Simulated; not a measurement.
Species: Fr V. Configuration: [Xe] 4f14 5d8 6s2 6p3 7p2 (not the ground configuration).

All-electron calculation, scalar-relativistic Kohn-Sham, PBEsol, spin-polarised, spherical densities, point nucleus; open shells are filled with parallel spins first (spin-orbit coupling, left out, can overturn this in heavy ions). Program: a radial shooting solver on a logarithmic mesh with Libxc functionals.

Energy parts (eV):
part                       energy
total                  -659676.65
kinetic                 760143.73
electron-nucleus      -1652526.50
Hartree                 244111.76
exchange-correlation    -11405.65

Orbitals (lengths in bohr, moments of r in powers of bohr; r(max) is where P^2 peaks):
| orbital | occ. | eigenvalue (eV) | r(max) |
|---|---|---|---|
| 1s up | 1 | -101456.0 | 0.008944 |
| 1s down | 1 | -101455.8 | 0.008944 |
| 2s up | 1 | -18617.29 | 0.05251 |
| 2s down | 1 | -18616.89 | 0.05251 |
| 2p up | 3 | -15742.64 | 0.04427 |
| 2p down | 3 | -15742.24 | 0.04427 |
| 3s up | 1 | -4643.804 | 0.1483 |
| 3s down | 1 | -4643.550 | 0.1483 |
| 3p up | 3 | -3834.073 | 0.1497 |
| 3p down | 3 | -3833.795 | 0.1497 |
| 3d up | 5 | -3072.570 | 0.1221 |
| 3d down | 5 | -3072.211 | 0.1221 |
| 4s up | 1 | -1174.672 | 0.3315 |
| 4s down | 1 | -1174.197 | 0.3315 |
| 4p up | 3 | -909.6593 | 0.3519 |
| 4p down | 3 | -909.1874 | 0.3519 |
| 4d up | 5 | -623.2458 | 0.3560 |
| 4d down | 5 | -622.7039 | 0.3561 |
| 4f up | 7 | -312.2305 | 0.3139 |
| 4f down | 7 | -311.6214 | 0.3138 |
| 5s up | 1 | -288.1061 | 0.7019 |
| 5s down | 1 | -286.0671 | 0.7011 |
| 5p up | 3 | -208.7454 | 0.7786 |
| 5p down | 3 | -206.4692 | 0.7778 |
| 5d up | 5 | -120.5507 | 0.8939 |
| 5d down | 3 | -117.9415 | 0.8924 |
| 6s up | 1 | -81.6945 | 1.494 |
| 6s down | 1 | -77.9773 | 1.485 |
| 6p up | 3 | -60.2507 | 1.728 |
| 6p down | 0 | -56.5227 | 1.728 |
| 6d up | 0 | -36.8268 | 2.197 |
| 6d down | 0 | -33.7142 | 2.240 |
| 7s up | 0 | -32.9612 | 3.079 |
| 7p up | 2 | -26.3520 | 3.580 |

The highest occupied level is 7p up at -26.352 eV. The configuration is held as typed, so some empty levels lie below it. Summed over all electrons, <r^2> = 67.46 bohr^2, which gives a Langevin (diamagnetic) susceptibility term of -53.4 x 10^-6 cm^3/mol. The density falls to 0.001 e/bohr^3 at r = 4.98 bohr. Spin moment in Bohr magnetons: 7.

Run time: the calculation behind this took 0.53 s of wall time on one thread (processor not recorded).
